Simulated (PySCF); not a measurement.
HOMO–LUMO gap of the Kohn–Sham levels of molecules with a metal or metalloid centre, at PBE and at B3LYP.

Values in eV, from PySCF. Where two bases are given, the first is that of PBE. B3LYP is a level with its own limits.

| system | basis | PBE | B3LYP | PBE − B3LYP |
|---|---|---|---|---|
| Si(GeH3)3(OH) singlet | def2-TZVP | 4.43 | 5.97 | -1.54 |
| silanone singlet | def2-TZVP | 3.58 | 5.50 | -1.92 |
| Si(H)(OMe)2(OEt) singlet | def2-SVP | 7.46 | 9.40 | -1.94 |
| Si(CF3)2(H)(Me) singlet | def2-TZVP | 7.27 | 9.30 | -2.04 |
| Si(NMe2)(SiH3) singlet | def2-TZVP | 2.28 | 3.68 | -1.41 |
| Ga(H)(OSiH3)2 singlet | def2-TZVP | 5.23 | 6.99 | -1.76 |
| Si(F)3(Br) singlet | def2-TZVP | 6.83 | 8.63 | -1.80 |
| Ga(I)2(Me) singlet | def2-TZVP | 3.97 | 5.35 | -1.39 |
| In(F)3(SH2) singlet | def2-TZVP | 4.86 | 6.69 | -1.83 |
| Ga(Cl)(Br)(Me) singlet | def2-TZVP | 4.98 | 6.50 | -1.53 |
| In(I)3 singlet | def2-TZVP | 2.65 | 3.98 | -1.33 |
| Ge(H)3(NHiPr) singlet | def2-TZVP | 5.04 | 6.71 | -1.67 |
| Al(H)2(SMe) singlet | def2-TZVP | 4.06 | 5.49 | -1.44 |
| C[Si](O)(O)[Si](C)(O)O singlet | def2-SVP | 5.26 | 7.08 | -1.82 |
| Al(Me)2(Et) singlet | def2-TZVP | 4.53 | 6.12 | -1.59 |
| Ge(Me)3(OEt) singlet | def2-SVP | 6.08 | 7.85 | -1.78 |
| C[SiH](C)[O][GeH3] singlet | def2-TZVP | 6.07 | 7.87 | -1.80 |
| silacyclobutane singlet | def2-TZVP | 6.16 | 7.78 | -1.62 |
| B(Cl)(Et)(Vi) singlet | def2-TZVP | 4.09 | 5.96 | -1.87 |
| Hf(Cl)4 singlet | def2-TZVP | 5.24 | 6.94 | -1.70 |
| Cd(Et)2 singlet | def2-TZVP | 3.09 | 4.31 | -1.22 |
| Al(Me)(F)2 singlet | def2-TZVP | 6.52 | 8.18 | -1.66 |
| In(OH)(OMe)(OEt) singlet | def2-TZVP | 3.20 | 5.09 | -1.89 |
| Te(GeH3)2 singlet | def2-TZVP | 3.55 | 4.89 | -1.34 |

The mean difference from B3LYP is -1.66 eV (median -1.69) and the mean absolute one 1.66 eV (median 1.69); PBE lies above in 0 and below in 24 of 24 cases. It is closest for Cd(Et)2 singlet (-1.22), In(I)3 singlet (-1.33), Te(GeH3)2 singlet (-1.34) and furthest off for Si(CF3)2(H)(Me) singlet (-2.04), Si(H)(OMe)2(OEt) singlet (-1.94), silanone singlet (-1.92).
